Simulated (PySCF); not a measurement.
Does the structure fit the spectrum?

A compound C₉H₁₀N₂ gives the data below (simulated from a calculation) and was assigned the structure `C#CCn1ccc(C2CC2)n1`.

13C{1H} NMR (computed): δ 172.5 (C), 123.8 (C), 120.5 (C), 101.8 (CH), 37.0 (CH2), 35.8 (CH2), 33.9 (CH), 32.5 (CH2), 26.0 (CH2).

1H NMR (300 MHz, computed): δ 5.32 (s, 1H), 4.15 (m, 1H), 2.87 (m, 1H), 2.33 (m, 1H), 2.25 (m, 1H), 2.16 (m, 1H), 2.03 (m, 1H), 1.77 (m, 1H), 1.63 (m, 1H), 1.32 (m, 1H).

- geometry: GFN2-xTB
- PBE0/pcSseg-1 with gauge-including orbitals
- run in PySCF 2.14.0 with density-fitted response routines
- one computed conformer, no solvent model, non-relativistic Hamiltonian

δ = σ(ref) − σ, references computed at the same level: TMS for 1H (31.72 ppm) and 13C (186.93 ppm).

Problem. Compare with the shifts computed for the proposed structure, pairing carbons in order of shift.

Solution. Numbering as in the mapped SMILES `[CH:1]#[C:2][CH2:3][n:4]1[cH:5][cH:6][c:7]([CH:8]2[CH2:9][CH2:10]2)[n:11]1` (H(Xn): hydrogen on atom n).

```json
{"atom": "C7", "computed for proposal": "159.5", "given list": "172.5", "difference": "-13.0"}
{"atom": "C5", "computed for proposal": "133.3", "given list": "123.8", "difference": "+9.5"}
{"atom": "C6", "computed for proposal": "105.8", "given list": "120.5", "difference": "-14.7"}
{"atom": "C2", "computed for proposal": "84.6", "given list": "101.8", "difference": "-17.2"}
{"atom": "C1", "computed for proposal": "80.8", "given list": "37.0", "difference": "+43.8"}
{"atom": "C3", "computed for proposal": "43.2", "given list": "35.8", "difference": "+7.4"}
{"atom": "C8", "computed for proposal": "12.9", "given list": "33.9", "difference": "-21.0"}
{"atom": "C9", "computed for proposal": "12.0", "given list": "32.5", "difference": "-20.5"}
{"atom": "C10", "computed for proposal": "12.0", "given list": "26.0", "difference": "-14.0"}
```

The rms difference is 20.6 ppm and the largest +43.8 ppm at C1 (terminal alkyne carbon). The proposal also would give 8 carbon signals, not 9. The carbon types in order of shift don't match either: C, CH, CH, C, CH, CH2, CH, CH2, CH2 for the proposal against C, C, C, CH, CH2, CH2, CH, CH2, CH2 in the data. The proposal doesn't fit.

Problem. Which isomer fits?

Solution. `N#C/C=C1/CCCC[C@@H]1C#N`.

Carbon types of the structure: 3 × C, 2 × CH, 4 × CH2, which accounts for all hydrogens. δC 172.5: fully substituted alkene carbon. δC 123.8, 120.5: nitrile carbon; typical of a nitrile. δC 101.8: alkene CH; as expected for a trigonal carbon in a double bond. δH 5.32: hydrogen on an alkene CH; attached to an sp2 carbon and in the plane of the double bond.

Other isomers checked: C#Cc1ccnnc1C(C)C (rms 29.7 ppm).

The shifts were computed for this structure.

Shifts are as computed. Against solution values, carbons near 30 ppm lie about +3 ppm off and those near 130 ppm about +5 ppm. Of 1211 compounds with measured shifts, 218 miss one by over three times the rms of a fit or turn the order of signals round; such compounds aren't used in these exercises. Multiplicities follow the n + 1 count of equivalent neighbours, as no J values were calculated; m marks all less simple cases, F and P coupling included.

Time and hardware: 3 timed runs behind this (PBE0/pcSseg-1 NMR shielding; inputs of 21 atoms) needed 50 to 67 s of wall time each, on one thread of Arm Neoverse V1 or Intel Xeon Platinum 8488C (where recorded). Some hosts were shared with other jobs.
